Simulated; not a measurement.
Input (r2SCAN/def2-TZVP):

Input:
```yaml
crystal:
  periodic: [false, false, false]
  atoms:
    - {symbol: Nb, position_ang: [0.03307259, 0.22842254, -0.15750494]}
    - {symbol: O, position_ang: [1.32498639, -0.84746528, -0.39242662]}
    - {symbol: F, position_ang: [-1.32842968, -0.28728909, 1.06634619]}
basis:
  gaussian:
    orbitals: def2-TZVP
hamiltonian:
  xc: {name: r2SCAN}
magnetization: {spin_polarized: true, initial_magnetization: 2}
relax: {f_tol: 0.003, max_steps: 100}
```

Output:

```
Functional definition: r2SCAN
integrals: 0.03 GiB planned
625 factors; their error is unknown
mean field: 0.33 GiB planned
mean field evaluation 1: about -6306.0115 eV, gradient 5.6e1 eV
mean field evaluation 2: about -6103.6522 eV, gradient 1.9e2 eV
mean field evaluation 4: about -6314.0342 eV, gradient 2.8e1 eV
mean field evaluation 8: about -6316.9122 eV, gradient 3.1e-1 eV
mean field evaluation 16: about -6316.9085 eV, gradient 4.4e-4 eV
mean field evaluation 32: about -6316.5154 eV, gradient 1.4e-3 eV
mean field -6316.90850980 eV, -232.1421059809 hartree, gradient 1.1e-5 eV, S^2 2.014707; 5 other end points of the search recorded, 0 dependent functions left out
the calculation of the forces begins
reference -6316.90853816 eV, -232.1421070231 hartree; 16, 14 occupied and 86, 88 virtual orbitals, 625 factors
relax step   1: F+E_penalty+E_count = -6316.90850980 eV  Δ(F+E_penalty+E_count) = +0.000e0 eV  max|allowed force component| = 2.099e-1 eV/Å  Δτ_max = 0.0000 Å  (164 SCF iters, accepted)
these checks for a lower state are left out or cut short: starts, cluster_reference, orbital_swaps, neighbouring_geometries, increment
integrals: 0.03 GiB planned
625 factors; their error is unknown
mean field: 0.34 GiB planned
mean field evaluation 64: about -6316.9109 eV, gradient 1.5e-5 eV
mean field -6316.91087354 eV, -232.1421928465 hartree, gradient 1.5e-5 eV, S^2 2.014592; 0 other end points of the search recorded, 0 dependent functions left out
the calculation of the forces begins
reference -6316.91090196 eV, -232.1421938911 hartree; 16, 14 occupied and 86, 88 virtual orbitals, 625 factors
relax step   2: F+E_penalty+E_count = -6316.91087354 eV  Δ(F+E_penalty+E_count) = -2.364e-3 eV  max|allowed force component| = 5.990e-2 eV/Å  Δτ_max = 0.0128 Å  (46 SCF iters, accepted)
these checks for a lower state are left out or cut short: starts, cluster_reference, orbital_swaps, neighbouring_geometries, increment
integrals: 0.03 GiB planned
625 factors; their error is unknown
mean field: 0.34 GiB planned
mean field -6316.91115007 eV, -232.1422030088 hartree, gradient 2.3e-5 eV, S^2 2.014565; 0 other end points of the search recorded, 0 dependent functions left out
the calculation of the forces begins
reference -6316.91117852 eV, -232.1422040546 hartree; 16, 14 occupied and 86, 88 virtual orbitals, 625 factors
relax step   3: F+E_penalty+E_count = -6316.91115007 eV  Δ(F+E_penalty+E_count) = -2.765e-4 eV  max|allowed force component| = 5.009e-3 eV/Å  Δτ_max = 0.0069 Å  (44 SCF iters, accepted)
these checks for a lower state are left out or cut short: starts, cluster_reference, orbital_swaps, neighbouring_geometries, increment
integrals: 0.03 GiB planned
625 factors; their error is unknown
mean field: 0.33 GiB planned
mean field -6316.91115052 eV, -232.1422030254 hartree, gradient 1.5e-5 eV, S^2 2.014557; 0 other end points of the search recorded, 0 dependent functions left out
the calculation of the forces begins
reference -6316.91117898 eV, -232.1422040712 hartree; 16, 14 occupied and 86, 88 virtual orbitals, 625 factors
relax step   4: F+E_penalty+E_count = -6316.91115052 eV  Δ(F+E_penalty+E_count) = -4.531e-7 eV  max|allowed force component| = 5.432e-4 eV/Å  Δτ_max = 0.0002 Å  (33 SCF iters, accepted)
integrals: 0.03 GiB planned
625 factors; their error is unknown
mean field: 0.33 GiB planned
mean field evaluation 96: about -6316.9112 eV, gradient 2.0e-3 eV
mean field evaluation 128: about -6316.8263 eV, gradient 7.2e-1 eV
mean field -6316.91115052 eV, -232.1422030254 hartree, gradient 1.5e-5 eV, S^2 2.014557; 6 other end points of the search recorded, 0 dependent functions left out
the calculation of the forces begins
reference -6316.91117898 eV, -232.1422040712 hartree; 16, 14 occupied and 86, 88 virtual orbitals, 625 factors
Total energy: -6316.91117898 eV, -232.1422040712 hartree
Atom 0 at     0.029612     0.238590    -0.161188 Å, force     0.000295     0.000543    -0.000521 eV/Å
Atom 1 at     1.311622    -0.850701    -0.381495 Å, force     0.000136    -0.000246     0.000054 eV/Å
Atom 2 at    -1.311605    -0.294222     1.059097 Å, force    -0.000431    -0.000297     0.000466 eV/Å
Dipole moment:    -0.148720     0.691604    -0.308977 e Å
```

The spin state was set by rule; other spins were not relaxed.
